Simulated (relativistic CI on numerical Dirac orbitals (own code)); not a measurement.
## What each ingredient does to the levels of Md⁹²⁺

Base calculation: Dirac-Coulomb-Breit CI, separate exchange-only KLI orbitals for each configuration, QED by a radiative potential, unscaled Slater integrals.

Configuration list (outside the closed core 1s2): 2s2 2p5, 2s 2p6, 2s2 2p4 3s, 2s2 2p4 3p, 2s2 2p4 3d, 2p6 3s, 2p6 3p, 2p6 3d, 2s 2p5 3s, 2s 2p5 3p, 2s2 2p4 4s, 2s 2p5 3d, 2s2 2p4 4p, 2s2 2p4 4d, 2s2 2p4 4f, 2s2 2p3 3s2, 2s2 2p3 3s 3p, 2s2 2p4 5s, 2s2 2p3 3s 3d, 2s2 2p4 5p, 2s2 2p3 3p2, 2s2 2p4 5d, 2s2 2p4 5f, 2s2 2p4 5g, 2s2 2p3 3p 3d, 2s 2p5 4s, 2s 2p4 3s2, 2s2 2p3 3d2, 2s 2p5 4p, 2s 2p5 4d, 2s 2p5 4f, 2s 2p4 3s 3p, 2s 2p4 3s 3d, 2s 2p4 3p2, 2s 2p4 3p 3d, 2s 2p5 5s. Levels of other configurations are missing.

Variants: (1) non-relativistic limit. Shifts of the energy above 2s2 2p5 2P°_3/2, in eV, for the lowest level and the first level of each name with at least 55 % of one term (blank where a level changes its place among those of its configuration and J or its character, or is not in the variant):

| Level | Base | Δ(1) |
| --- | --- | --- |
| 2s2 2p5 2P°_3/2 | 0.0 | 0.0 |
| 2s2 2p5 2P°_1/2 | 6286.8 | -6286.7 |
| 2s 2p6 2S_1/2 | 7090.3 | -6558.8 |
| 2s2 2p4 3s 4P_5/2 | 15508.4 | +1668.2 |
| 2s2 2p4 3s 2P_3/2 | 15526.3 |  |
| 2s2 2p4 3s 2S_1/2 | 15615.3 |  |
| 2s2 2p4 3p 2P°_1/2 | 15839.2 |  |
| 2s2 2p4 3p 4D°_7/2 | 17537.4 | -203.6 |
| 2s2 2p4 3d 2D_3/2 | 17857.4 |  |
| 2s2 2p4 3d 4F_9/2 | 18122.8 | -592.0 |
| 2s2 2p4 3d 2P_1/2 | 18145.8 |  |
| 2s2 2p4 3s 4P_3/2 | 21831.8 |  |
| 2s2 2p4 3s 2P_1/2 | 21846.8 | -4646.2 |
| 2s2 2p4 3s 2D_5/2 | 21847.2 | -4606.8 |

At this charge energies of transitions that change n are usually good to better than 1 %, and those within a shell (Δn = 0) to a few per cent.

Ionisation energy from the two ground configurations alone: base 31476.9 eV. The NIST ASD value (theoretical) is 31500 eV.

LS names give the leading component of a level, which can be under half, so a name can repeat, a term be missing and a line seem to break the LS rules.

Time and hardware: of two timed runs behind this, the shorter took 0.76 s of wall time and the longer 2.1 s, on one thread (processor not recorded).
